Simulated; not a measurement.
Isoelectronic series with 2 electrons, all held in the configuration [He], which need not be the ground one along the series. Method: scalar-relativistic Kohn-Sham, PBE, spin-unpolarised, spherical densities, finite nucleus; Fermi nuclear charge, rms radius of each element as measured or else 0.836 A^(1/3) + 0.57 fm; computed with a radial shooting solver on a logarithmic mesh with Libxc functionals. Total energies (hartree) and orbital eigenvalues (hartree):

ion,E (hartree),1s
He,-2.89307,-0.57931
N5+,-44.73458,-18.79188
Mg10+,-136.77395,-62.09265
Cl15+,-279.39034,-130.6629
Ti20+,-473.17160,-224.7880
Co25+,-718.92913,-344.8647
Ge30+,-1017.71467,-491.4092
Rb35+,-1370.84568,-665.0696
Mo40+,-1779.93100,-866.6387
Ag45+,-2246.91653,-1097.076
Te50+,-2774.12391,-1357.529
La55+,-3364.3346,-1649.369
Sm60+,-4020.8237,-1974.215
Ho65+,-4747.5551,-2334.026
Hf70+,-5549.2011,-2731.108
Ir75+,-6431.4793,-3168.286
Pb80+,-7401.1478,-3648.896
Fr85+,-8466.3333,-4176.950
U90+,-9637.3406,-4757.532
Bk95+,-10927.8359,-5397.377
No100+,-12352.5544,-6103.746
Bh105+,-13932.4034,-6886.929
Cn110+,-15693.0029,-7759.518

Run times: 23 timed runs behind this took 0.03 to 0.04 s of wall time each (median 0.04 s), on one thread (processor not recorded).
